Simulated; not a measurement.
Reactions of `CSB[SiH3]`.

Gas-phase electronic energies from the program, PBE0-D4/def2-TZVP geometries. CBS: MP2 limit from def2 TZ/QZ plus the TZ coupled-cluster correction, frozen cores. This one scheme is used for every species. def2 core potentials past Kr. For Br, Ge, I outer-core shells are correlated without core-valence functions, which leaves a few kJ/mol of doubt a bond. Scalar relativity is left out up to krypton. One conformer a species, not always the lowest.

```tsv
reaction	MP2/CBS(def2) (kJ/mol)	CCSD(T)/CBS(def2) (kJ/mol)
`CSB[SiH3]` → `CBS[SiH3]`	-121	-112
`CSB[SiH3]` + `[CH2]1[NH][GeH2]1` → `[SiH3][CH]1[NH][GeH2]1` + `BSC`	-22	-15
`CSB[SiH3]` + `N=C=CN` → `N=C=CNB[SiH3]` + CH₃SH	-41	-43
`CSB[SiH3]` + `NC(N)=O` → `NC(=O)N[SiH3]` + `BSC`	-69	-62
`CSB[SiH3]` + `OBCl` → `OB([SiH3])Cl` + `BSC`	12	11
`CSB[SiH3]` + `ClC(Cl)I` → `CSBCl` + `[SiH3]C(Cl)I`	-179	-170
`CSB[SiH3]` + `CNC` → `CN(C)B[SiH3]` + CH₃SH	-46	-47
`CSB[SiH3]` + `C=C(N)Br` → `C=C(Br)N[SiH3]` + `BSC`	-67	-60
```

Largest T1 diagnostic: 0.016, for `N=C=CNB[SiH3]`.

Wall times of runs on species here: PBE0-D4/def2-TZVP vibrational analysis (15 runs), 7.5 s to 3.9 min each. They ran on 2 to 4 threads of various Arm Neoverse and Intel Xeon processors (where recorded). Some shared hosts; development build.
